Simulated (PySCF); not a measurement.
## Ionisation energy of Ds⁸⁷⁺ by level of theory

Ds⁸⁷⁺ [Ar] 3d5 [3d3/2^4 3d5/2^1, M_J = 5/2] → Ds⁸⁸⁺ [Ar] 3d4 [3d3/2^4, M_J = 0], as a difference of total energies. Computed with PySCF 2.14 in an even-tempered Gaussian basis (14 s from 39 bohr⁻², ratio 2.8; 13 p from 51 bohr⁻², ratio 2.8; 8 d from 51 bohr⁻², ratio 2.8; 3 f from 160 bohr⁻², ratio 3), with the two-component X2C-1e Hamiltonian. Correlated levels: [Ne] frozen; the 58 highest virtual spinors dropped. "Screened" scales the spin-orbit matrix elements by Boettger's factors to mimic the two-electron term; Breit and QED terms are absent.

```
                    method  ionisation energy (eV)
           GHF (spin-free)                 13045.7
          GMP2 (spin-free)                 13045.7
 GHF (screened spin-orbit)                 12812.6
GMP2 (screened spin-orbit)                 12812.5
```

Breit and QED terms and the two-electron picture change are absent.

The spin-free rows relax to the high-spin LS determinant and lack the spin-orbit shift.

The labels give the starting determinants; with spin-orbit coupling the two ends relaxed to ⟨J²⟩ = 8.75, ⟨L²⟩ = 7.75, ⟨S²⟩ = 2.82 and ⟨J²⟩ = 0.00, ⟨L²⟩ = 2.80, ⟨S²⟩ = 2.80.

For comparison: 12810 ± 250 eV (theoretical estimate listed by NIST; NIST Atomic Spectra Database, ionization energies).
